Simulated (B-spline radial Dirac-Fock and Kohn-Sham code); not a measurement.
# How the binding energies of Lr⁶⁵⁺ add up

System: Lr⁶⁵⁺, [Kr] 4d2; nuclear rms radius 5.9465 fm (A = 266).

Method: multi-electron Dirac-Fock with separately optimised hole states, Breit and Lamb-shift corrections added in first order. Computed with a radial finite-basis atomic code. No correlation. Energies are counted from the vacuum level.

All terms are in eV, carry their sign (relaxation lowers the binding energy) and add up to the binding energy; ⟨r⟩ is the mean radius of the orbital in the initial state.

| subshell | −ε (Koopmans) | relaxation | Gaunt | retardation | self-energy | vacuum polarisation | binding energy | ⟨r⟩ (bohr) |
| --- | --- | --- | --- | --- | --- | --- | --- | --- |
| K (1s) | 158205.6 | -74.06 | -801.75 | 79.00 | -550.71 | 164.83 | 157022.9 | 0.011 |
| L1 (2s) | 34332.2 | -28.89 | -106.59 | 8.94 | -98.25 | 29.02 | 34136.4 | 0.047 |
| L2 (2p1/2) | 33360.5 | -35.25 | -174.05 | 14.37 | -15.16 | 5.23 | 33155.6 | 0.037 |
| L3 (2p3/2) | 26513.2 | -27.08 | -103.25 | 25.92 | -9.23 | -0.79 | 26398.8 | 0.049 |
| M1 (3s) | 11865.3 | -7.11 | -24.55 | 2.34 | -23.71 | 7.12 | 11819.4 | 0.122 |
| M2 (3p1/2) | 11430.5 | -8.32 | -38.41 | 2.70 | -4.38 | 1.44 | 11383.5 | 0.113 |
| M3 (3p3/2) | 9740.8 | -6.08 | -22.77 | 5.93 | -2.77 | -0.25 | 9714.9 | 0.133 |
| M4 (3d3/2) | 9091.3 | -8.28 | -17.20 | 1.73 | 1.23 | -0.29 | 9068.5 | 0.114 |
| M5 (3d5/2) | 8773.6 | -7.44 | -12.51 | 1.90 | 0.48 | -0.26 | 8755.7 | 0.120 |
| N1 (4s) | 5603.1 | -1.03 | -8.39 | 0.94 | -7.87 | 2.37 | 5589.2 | 0.246 |
| N2 (4p1/2) | 5393.7 | -1.22 | -12.60 | 1.00 | -1.43 | 0.50 | 5380.0 | 0.240 |
| N3 (4p3/2) | 4823.7 | -0.88 | -7.58 | 2.18 | -0.95 | -0.09 | 4816.4 | 0.269 |
| N4,5 (4d) | 4480.2 | -0.97 | -4.55 | 0.82 | 0.22 | -0.09 | 4475.6 | 0.263 |

For the deepest level, K (1s), the Breit terms make up -0.460 % of the binding energy, QED -0.246 % and orbital relaxation -0.047 %.

Spin-orbit splittings: 2p 6756.8 eV, 3p 1668.7 eV, 3d 312.7 eV, 4p 563.6 eV.

Going to the tabulated ground configuration of the next ion removes an electron from N4,5 (4d), computed at 4475.6 eV. NIST lists 4540 ± 30 eV as the ionisation energy of this species (theoretical), +64.40 eV from the computed value. Where a p, d or f shell is open in either ion the computed value averages over both j values and all terms, while the table refers to the lowest levels; that difference holds spin-orbit splitting (largest in heavy or highly charged ions), term energies where several electrons share open shells, and correlation, and it can reach 10 % or more.
